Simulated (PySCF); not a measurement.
Ca (SMILES [Ca+]), charge +1, doublet.

PySCF was given this input:
```python
from pyscf import gto, scf, dft

mol = gto.Mole()
mol.atom = '''
    Ca    0.000000    0.000000    0.000000
'''
mol.basis = '6-31g'
mol.charge = 1
mol.spin = 1
mol.verbose = 4
mol.build()

mf = dft.UKS(mol)
mf.xc = 'pbe0'
mf.kernel()
```

Question: How many basis functions does PySCF use for this input?

Answer: 17

PySCF's built-in 6-31G set for Ca has only s and p shells. Versions of 6-31G that include d shells for Ca give 27 functions, so the name of the basis alone doesn't fix the count. The functional, the charge and the spin don't change it.
